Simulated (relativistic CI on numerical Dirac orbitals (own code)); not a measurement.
Electric-dipole transitions in Ac LXXIII

These numbers are calculated, not measured: Dirac-Coulomb-Breit CI, orbitals from a KLI potential per configuration, a model potential for QED, unscaled Slater integrals (own radial code, finite nucleus).

Configuration list (outside the closed core [Ne]): 3s2 3p5, 3s2 3p4 3d, 3s 3p6, 3s 3p5 3d, 3s 3p4 3d2, 3p6 3d, 3s2 3p3 3d 4p, 3s2 3p4 4s, 3s 3p4 3d 4s, 3p6 4s, 3s2 3p4 4p, 3p6 4p, 3s2 3p3 3d2, 3s2 3p2 3d3, 3s 3p3 3d3, 3s2 3p2 3d2 4s, 3s2 3p2 3d2 4p. Double excitations out of closed p, d and f shells are left out; levels of such configurations are missing from the list, as are those of other unlisted configurations, and high levels can miss mixing partners.

| λ vac (nm) | Lower | Upper | A (s⁻¹) | E lower (eV) | E upper (eV) |
| --- | --- | --- | --- | --- | --- |
| 0.98746 | 3s2 3p3 3d2 2G°_7/2 [16] | 3s2 3p2 3d3 2F_5/2 [179] | 2.72e+13 | 629.09 | 1884.67 |
| 0.99735 | 3s2 3p4 3d 2F_7/2 [5] | 3s2 3p3 3d2 2D°_5/2 [93] | 2.84e+13 | 311.21 | 1554.35 |
| 0.99834 | 3s2 3p4 3d 2D_3/2 [2] | 3s2 3p3 3d2 4P°_1/2 [91] | 2.91e+13 | 299.82 | 1541.73 |
| 1.0004 | 3s2 3p4 3d 4F_9/2 [8] | 3s2 3p3 3d2 4D°_7/2 [144] | 2.65e+13 | 489.93 | 1729.25 |
| 1.0015 | 3s2 3p4 3d 4D_5/2 [3] | 3s2 3p3 3d2 4D°_3/2 [92] | 2.28e+13 | 308.62 | 1546.57 |
| 1.0016 | 3s2 3p4 3d 2D_3/2 [6] | 3s2 3p3 3d2 2D°_3/2 [96] | 2.87e+13 | 337.13 | 1575.00 |
| 1.0035 | 3s2 3p4 3d 2F_7/2 [7] | 3s2 3p3 3d2 2D°_5/2 [142] | 1.52e+13 | 487.80 | 1723.33 |
| 1.0083 | 3s2 3p4 3d 4D_5/2 [3] | 3s2 3p3 3d2 2D°_5/2 [89] | 1.22e+13 | 308.62 | 1538.20 |
| 1.0091 | 3s2 3p5 2P°_3/2 [1] | 3s2 3p4 3d 2P_1/2 [57] | 3.22e+13 | 0.00 | 1228.66 |
| 1.0092 | 3s2 3p4 3d 2F_7/2 [5] | 3s2 3p3 3d2 2F°_7/2 [90] | 2.29e+13 | 311.21 | 1539.71 |
| 1.0099 | 3s2 3p4 3d 2D_5/2 [12] | 3s2 3p3 3d2 2F°_7/2 [155] | 1.66e+13 | 541.29 | 1769.02 |
| 1.0162 | 3s2 3p4 3d 2D_5/2 [10] | 3s2 3p3 3d2 2F°_7/2 [146] | 1.46e+13 | 527.49 | 1747.57 |
| 1.0201 | 3s2 3p5 2P°_3/2 [1] | 3s2 3p4 3d 2P_3/2 [56] | 1.38e+13 | 0.00 | 1215.38 |
| 1.0219 | 3s2 3p4 3d 4F_9/2 [8] | 3s2 3p3 3d2 4G°_11/2 [127] | 1.23e+13 | 489.93 | 1703.16 |
| 1.0223 | 3s2 3p4 3d 4F_9/2 [8] | 3s2 3p3 3d2 2G°_9/2 [125] | 1.02e+13 | 489.93 | 1702.69 |
| 1.0232 | 3s2 3p4 3d 2F_7/2 [7] | 3s2 3p3 3d2 4F°_9/2 [123] | 1.06e+13 | 487.80 | 1699.50 |
| 1.0235 | 3s2 3p3 3d2 2G°_7/2 [16] | 3s2 3p2 3d3 2G_7/2 [169] | 2.09e+13 | 629.09 | 1840.52 |
| 1.0240 | 3s2 3p5 2P°_3/2 [1] | 3s2 3p4 3d 2D_5/2 [55] | 1.34e+13 | 0.00 | 1210.75 |
| 2.2756 | 3s2 3p4 3d 2F_7/2 [5] | 3s2 3p3 3d2 2G°_9/2 [29] | 1.61e+12 | 311.21 | 856.04 |
| 2.2905 | 3s2 3p5 2P°_3/2 [1] | 3s2 3p4 3d 2D_5/2 [12] | 1.77e+12 | 0.00 | 541.29 |

Terms are leading LS components. Brackets give the number of a level in order of energy, since labels repeat. The list gives strong lines, with weight on those to low levels, without lines whose two gauges differ by over a factor of 2.5, among the lowest 200 of 2504 levels, so that lines to higher ones, which can be the strongest, are missing. Levels whose partners in the same complex of configurations lie outside the list can be far off, and so can their lines. Rates are taken at the computed energies, electric ones in the length gauge.

At this charge energies of transitions that change n are usually good to better than 1 %, and those within a shell (Δn = 0) to a few per cent.

LS names give the leading component of a level, which can be under half, so a name can repeat, a term be missing and a line seem to break the LS rules.

The run behind this took 2.3 s of wall time on one thread of Arm Neoverse N1. The host was shared with other jobs.
